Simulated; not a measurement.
Someone meant to run CAM-B3LYP/def2-SVP on technetium atom (Tc), sextet (core potentials on Tc).

The input:
Input:
```yaml
crystal:
  periodic: [false, false, false]
  atoms:
    - {symbol: Tc, position: [0.00000000, 0.00000000, 0.00000000]}
basis:
  gaussian:
    orbitals: def2-SVP
hamiltonian:
  xc: cam_b3lyp
magnetization: {spin_polarized: true, initial_magnetization: 5}
```

Output, abridged:

```
Error: invalid value for `crystal.atoms`: an atom of a molecule in open space has symbol and position_ang alone
```

Task: What went wrong, and how is it mended?

Result: position was typed without its unit. The program stops before any SCF cycle: `Error: invalid value for 'crystal.atoms': an atom of a molecule in open space has symbol and position_ang alone`. Mend: position_ang.
Input:
```diff
   atoms:
-    - {symbol: Tc, position: [0.00000000, 0.00000000, 0.00000000]}
+    - {symbol: Tc, position_ang: [0.00000000, 0.00000000, 0.00000000]}
 basis:
```
The mended run converges to -80.63596 Eh.
